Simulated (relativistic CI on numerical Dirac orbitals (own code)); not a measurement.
**Energy levels of Fm LI**

Calculated at this level of theory: Dirac-Coulomb-Breit CI, KLI orbitals optimised for each configuration, model QED, unscaled Slater integrals (own radial code, finite nucleus).

Configurations in the expansion (outside the closed core [Ar] 3d10): 4s2 4p6 4d10 4f4, 4s2 4p6 4d9 4f5, 4s2 4p6 4d10 4f3 5s, 4s2 4p5 4d10 4f5, 4s2 4p6 4d10 4f3 5p, 4s2 4p6 4d10 4f2 5s2, 4s 4p6 4d10 4f5, 4s2 4p6 4d9 4f4 5s, 4s2 4p6 4d10 4f2 5s 5p, 4s2 4p6 4d10 4f3 5d, 4s2 4p6 4d9 4f3 5s2, 4s2 4p6 4d10 4f2 5p2, 4s2 4p6 4d10 4f2 5s 5d, 4s2 4p6 4d10 4f3 5f, 4s2 4p6 4d10 4f2 5p 5d, 4p6 4d10 4f6, 4s2 4p6 4d10 4f3 5g, 4s2 4p6 4d10 4f3 6s, 4s2 4p5 4d10 4f3 5s2, 4s2 4p6 4d10 4f3 6d. Levels of other configurations are missing.

```csv
No.,Configuration,Term,J,E (cm⁻¹),%,Next component (%),Landé g,Lifetime (s)
41,4s2 4p6 4d10 4f4,1I,6,442421,34,33 3H,1.058,1.45e-05
42,4s2 4p6 4d10 4f4,1N,10,452115,52,47 3M,1.040,1.15e-03
43,4s2 4p6 4d10 4f4,3H,4,464631,39,27 3F,1.097,8.91e-06
44,4s2 4p6 4d10 4f4,3K,6,470520,40,33 5G,1.077,1.09e-05
45,4s2 4p6 4d10 4f4,3I,5,473668,28,27 3H,1.028,1.45e-05
46,4s2 4p6 4d10 4f4,3H,5,482243,34,15 5G,1.098,1.22e-05
47,4s2 4p6 4d10 4f4,3G,4,487299,53,21 3H,1.007,1.23e-05
48,4s2 4p6 4d10 4f4,5D,2,488270,43,24 3F,1.172,6.36e-06
49,4s2 4p6 4d10 4f4,3G,3,488997,45,27 3F,0.971,1.82e-05
50,4s2 4p6 4d10 4f4,5D,3,493882,34,32 3F,1.167,9.70e-06
51,4s2 4p6 4d10 4f4,1L,8,498497,51,45 3K,1.047,3.99e-05
52,4s2 4p6 4d10 4f4,5D,0,506625,56,25 1S,,3.47e-06
53,4s2 4p6 4d10 4f4,3K,7,508906,59,36 3I,1.059,1.52e-05
54,4s2 4p6 4d10 4f4,3K,7,531686,49,34 5I,1.054,3.16e-06
55,4s2 4p6 4d10 4f4,3H,5,533232,45,24 3G,1.036,1.26e-05
56,4s2 4p6 4d10 4f4,3F,3,535341,33,26 3G,1.049,7.44e-06
57,4s2 4p6 4d10 4f4,1I,6,536437,43,31 3I,1.035,4.01e-05
58,4s2 4p6 4d10 4f4,3G,4,543235,32,25 3F,1.042,1.28e-05
59,4s2 4p6 4d10 4f4,5I,8,546206,45,24 1L,1.087,4.39e-06
60,4s2 4p6 4d10 4f4,3P,2,551580,38,26 3D,1.147,2.20e-05
61,4s2 4p6 4d10 4f4,3P,1,560070,51,34 3D,1.130,6.15e-06
62,4s2 4p6 4d10 4f4,3G,4,574183,42,21 3H,1.024,4.39e-06
63,4s2 4p6 4d10 4f4,3F,2,583693,39,28 3P,1.172,4.09e-06
64,4s2 4p6 4d10 4f4,3L,9,585853,72,28 3M,1.076,7.37e-06
65,4s2 4p6 4d10 4f4,3H,6,588846,54,22 3I,1.130,6.02e-06
66,4s2 4p6 4d10 4f4,3I,5,592152,26,21 5F,1.092,3.25e-06
67,4s2 4p6 4d10 4f4,3D,1,592642,56,28 3P,0.735,3.56e-06
68,4s2 4p6 4d10 4f4,3F,3,595408,41,36 3D,1.183,4.16e-06
69,4s2 4p6 4d10 4f4,3H,4,601406,34,18 3F,1.041,4.37e-06
70,4s2 4p6 4d10 4f4,3I,7,618486,49,39 1K,1.057,6.79e-06
71,4s2 4p6 4d10 4f4,3F,2,619729,43,34 3P,1.070,4.69e-06
72,4s2 4p6 4d10 4f4,3M,10,624581,52,47 1N,1.045,7.44e-06
73,4s2 4p6 4d10 4f4,3H,6,626765,65,20 1I,1.124,8.36e-06
74,4s2 4p6 4d10 4f4,1G,4,635044,29,23 3H,1.075,4.68e-06
75,4s2 4p6 4d10 4f4,3F,4,635341,41,40 1G,1.111,9.97e-06
76,4s2 4p6 4d10 4f4,3H,5,646612,36,26 3G,1.113,3.61e-06
77,4s2 4p6 4d10 4f4,3G,3,647609,47,34 3F,0.920,2.92e-06
78,4s2 4p6 4d10 4f4,3H,6,648681,32,29 1I,1.051,5.61e-06
79,4s2 4p6 4d10 4f4,1D,2,653239,53,23 3D,0.965,6.19e-06
80,4s2 4p6 4d10 4f4,3G,5,654561,52,30 3H,1.091,5.12e-06
81,4s2 4p6 4d10 4f4,1I,6,662628,40,30 3H,1.069,6.11e-06
82,4s2 4p6 4d10 4f4,3F,3,672386,39,23 5D,1.135,3.75e-06
83,4s2 4p6 4d10 4f4,1G,4,672884,36,28 3F,1.059,5.45e-06
84,4s2 4p6 4d10 4f4,3K,8,679012,49,46 1L,1.054,6.97e-06
85,4s2 4p6 4d10 4f4,3I,7,695105,59,29 3K,1.082,6.78e-06
86,4s2 4p6 4d10 4f4,3P,2,717343,43,24 1D,1.218,1.04e-05
87,4s2 4p6 4d10 4f4,3H,4,719310,57,32 3F,0.973,4.41e-06
88,4s2 4p6 4d10 4f4,3D,1,729735,54,30 3P,0.951,2.77e-06
89,4s2 4p6 4d10 4f4,3G,5,730307,46,25 3H,1.080,5.02e-06
90,4s2 4p6 4d10 4f4,1F,3,730542,54,25 3D,1.060,6.39e-06
91,4s2 4p6 4d10 4f4,3F,2,733869,54,31 3P,0.990,4.03e-06
92,4s2 4p6 4d10 4f4,3K,8,738951,48,19 5I,1.097,3.02e-06
93,4s2 4p6 4d10 4f4,3P,0,752930,68,31 1S,,6.54e-06
94,4s2 4p6 4d10 4f4,1G,4,789263,64,22 3F,1.053,5.21e-06
95,4s2 4p6 4d10 4f4,1H,5,791043,36,29 3G,1.066,3.47e-06
96,4s2 4p6 4d10 4f4,1D,2,794989,31,22 3D,1.092,3.01e-06
97,4s2 4p6 4d10 4f4,3F,3,802795,69,16 3D,1.082,5.16e-06
98,4s2 4p6 4d10 4f4,1I,6,807311,66,21 3H,1.023,4.19e-06
99,4s2 4p6 4d10 4f4,3P,1,835918,86,12 3D,1.373,4.22e-06
100,4s2 4p6 4d10 4f4,3H,5,836216,57,33 1H,1.029,4.81e-06
101,4s2 4p6 4d10 4f4,1D,2,859137,55,28 3P,1.130,4.35e-06
102,4s2 4p6 4d10 4f4,1S,0,873059,69,27 3P,,7.19e-06
103,4s2 4p6 4d10 4f4,3H,6,873556,54,17 1I,1.109,2.44e-06
104,4s2 4p6 4d10 4f4,3F,4,880239,43,25 1G,1.127,2.42e-06
105,4s2 4p6 4d10 4f4,1G,4,903610,38,26 3G,1.032,2.84e-06
106,4s2 4p6 4d10 4f4,1D,2,978234,55,19 3D,1.032,2.59e-06
107,4s2 4p6 4d10 4f4,1S,0,1099724,61,38 3P,,1.78e-06
108,4s2 4p6 4d9 4f5,3G°,4,2774138,16,15 5H°,1.019,3.09e-10
109,4s2 4p6 4d9 4f5,5G°,3,2785371,17,13 3F°,0.981,3.01e-10
110,4s2 4p6 4d9 4f5,5F°,2,2807538,18,12 5D°,1.019,3.48e-10
```

Energies count from the lowest computed level; ° marks odd parity; lifetimes are radiative, by E1, M1, E2, M2 decay to levels of this space only.

The mean weight of the leading LS term, summed over parents, in these 70 levels is 46 %, and that of the leading jj configuration (from the same eigenvectors) 83 %, so jj coupling describes them better and the LS labels are nominal.

At this charge energies of transitions that change n are usually good to better than 1 %, and those within a shell (Δn = 0) to a few per cent.

LS names give the leading component of a level, which can be under half, so a name can repeat, a term be missing and a line seem to break the LS rules.

The run behind this took 14 s of wall time on one thread (processor not recorded).
